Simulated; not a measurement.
Results of a calculation; reference values are marked as such.
Q: Coulomb parameter of the 5f shell of the mendelevium ion Md2+ in the model configuration [Rn] 5f12 7s1, as a second difference U = [E(n + 0.5) + E(n - 0.5) - 2 E(n)] / (0.5)^2 with all orbitals relaxed. "Bare": the charge of the atom changes with n. "Screened": the 7s shell takes up the change at fixed total charge, which measures U(5f,5f) + U(7s,7s) - 2 U(5f,7s). Code: a radial shooting solver on a logarithmic mesh with Libxc functionals. Model: scalar-relativistic Kohn-Sham, PBE, spin-unpolarised, spherical densities, point nucleus. Estimate both.

A: U(bare) = 15.329 eV, U(screened by 7s) = 4.844 eV, against the Slater integral F0(5f,5f) = 23.925 eV with frozen orbitals.

Time and hardware: 5 timed runs behind this took 0.23 to 0.26 s of wall time each (median 0.23 s), on one thread (processor not recorded).
